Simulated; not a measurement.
Question: Valence configurations of neutral curium (all share [Rn]). All-electron calculation, Dirac Kohn-Sham, PBEsol, spin-unpolarised, spherical densities, finite nucleus; open shells fill j = l - 1/2 first; Fermi nuclear charge, rms radius 5.8153 fm. Program: a radial shooting solver on a logarithmic mesh with Libxc functionals. Order these by energy: 5f5.5 6d1.5 7s2 7p1; 5f6.5 6d1 7s2 7p0.5; 5f5 6d3 7s2; 5f7 6d0.5 7s2 7p0.5; 5f7.5 6d1 7s1.5; 5f8 6d1 7s1; 5f7 6d1 7s2; 5f8 7s2; 5f6.5 6d1.5 7s2; 5f6 6d2 7s2.

Answer: From the lowest, in eV above it: 5f8 7s2 0.000; 5f7.5 6d1 7s1.5 1.942; 5f7 6d1 7s2 2.042; 5f7 6d0.5 7s2 7p0.5 2.481; 5f8 6d1 7s1 2.645; 5f6.5 6d1.5 7s2 4.005; 5f6.5 6d1 7s2 7p0.5 4.634; 5f6 6d2 7s2 6.630; 5f5.5 6d1.5 7s2 7p1 12.955; 5f5 6d3 7s2 15.515. NIST lists [Rn] 5f7 6d1 7s2 as the ground configuration; this level of theory puts 5f8 7s2 lower, by 2.042 eV. The energies are those of spherical spin-averaged densities, not of single terms.

Timing: 10 timed runs behind this needed 0.16 to 0.18 s of wall time each (median 0.16 s), on one thread (processor not recorded).
